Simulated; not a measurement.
Reaction (cleavage of the Si–Si bond): `C[SiH2][SiH2][SiH2]F` + HBr → `C[SiH2][SiH2]Br` + `F[SiH3]`

Calculated with an electronic-structure code (gas phase, PBE0-D4/def2-TZVP geometries, no zero-point term in ΔE). CCSD(T)/CBS is the MP2 limit (def2-TZVPP, def2-QZVPP) plus CCSD(T) − MP2 in def2-TZVPP, frozen cores. This one scheme is used for every species. DFT in def2-TZVPP. For Br outer-core shells are correlated without core-valence functions, which leaves a few kJ/mol of doubt a bond. Scalar relativity is left out up to krypton. Each species was taken in one conformer, which may not be the lowest.

| level | ΔE (kJ/mol) | difference from CCSD(T)/CBS |
| --- | --- | --- |
| PBE-D4 | -73.4 | 20.4 |
| r2SCAN-D4 | -85.7 | 8.1 |
| PBE0-D4 | -80.6 | 13.2 |
| ωB97X-V | -89.3 | 4.5 |
| PBE | -76.1 | 17.7 |
| r2SCAN | -86.8 | 7.0 |
| PBE0 | -83.1 | 10.7 |
| HF/def2-TZVPP | -113.0 | -19.2 |
| SCS-MP2/def2-TZVPP | -101.7 | -7.9 |
| CCSD/def2-TZVPP | -91.7 | 2.1 |
| CCSD(T)/def2-TZVPP | -89.1 | 4.7 |
| HF/def2-QZVPP | -113.6 | -19.8 |
| MP2/def2-QZVPP | -103.6 | -9.8 |
| SCS-MP2/def2-QZVPP | -104.3 | -10.5 |
| HF/CBS(def2) | -113.7 | -19.9 |
| CCSD/CBS(def2) | -96.4 | -2.6 |
| CCSD(T)/CBS | -93.8 | 0 |

Largest T1 diagnostic among the species: 0.012.

The D4 term adds +3.8 kJ/mol with B3LYP and +2.5 kJ/mol with PBE0; it sums over pairs of atoms, weighted by their polarisabilities, and B3LYP, whose exchange is more repulsive, gets the larger term. From PBE to PBE0 (25 % exact exchange), in def2-TZVPP and without D4, ΔE moves by −7.1 kJ/mol. In def2-TZVPP, CCSD(T) changes the Hartree–Fock value by +23.9 kJ/mol (the triples alone add +2.6 kJ/mol) and MP2 changes it by +12.3 kJ/mol.

B3LYP here is the variant with VWN-RPA as its local correlation; programs differ in this.

CCSD(T)/CBS has its own doubt, a few kJ/mol and more with outer-core shells, so smaller differences from it don't rank the levels.

Wall-clock times of runs on species here (2 to 14 atoms): PBE0-D4/def2-TZVPP single point (4 runs), 0.5 to 4.3 s each on 2 to 4 threads, plus one NVIDIA H100 GPU for one of the runs; MP2/def2-QZVPP single point (2 runs), 7.5 to 29 s each on 2 to 4 threads, plus one NVIDIA H100 GPU for one of the runs. They ran on AMD EPYC 7R13 or Arm Neoverse V1 (where recorded). Some hosts and some GPUs were shared with other jobs. The program was a development build.
